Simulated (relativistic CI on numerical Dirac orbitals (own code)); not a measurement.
Computed by Dirac-Coulomb-Breit CI, KLI orbitals optimised for each configuration, a model potential for QED, unscaled Slater integrals (own radial code, finite nucleus).

The strongest absorption lines from the ground level of an ion, among the configurations computed and to levels below about 1670 eV (vacuum wavelength in nm, gf): 1.2308 (0.00017), 1.8251 (0.0011), 3.1452 (2.3), 11.295 (0.25).

(1) Which ion is it?
A. Cn50+
B. Rf42+
C. Lv54+
D. Cn52+

## Answers

(1) A. Cn50+ has 62 electrons and the ground level 4f¹⁴5s² ¹S0; the strongest line goes to 4f¹⁴5s5p ¹P°1. The pattern of lines fixes the number of electrons, and along that sequence the line energies rise steadily with the charge (about as its square where n changes within one kind of shell, about linearly where n is kept but much faster in heavy ions where fine structure, which grows about as Z⁴, sets the gap, and irregularly where shells cross), which fixes Z. Configurations outside the model, such as inner-shell arrays, can give stronger lines. At this charge energies of transitions that change n are usually good to better than 1 %, and those within a shell (Δn = 0) to a few per cent.

LS names give the leading component of a level, which can be under half, so a name can repeat, a term be missing and a line seem to break the LS rules.

Cost: the calculation behind this needed 1.9 s of wall time on one thread of Arm Neoverse V2. The host was shared, so the time is rough.
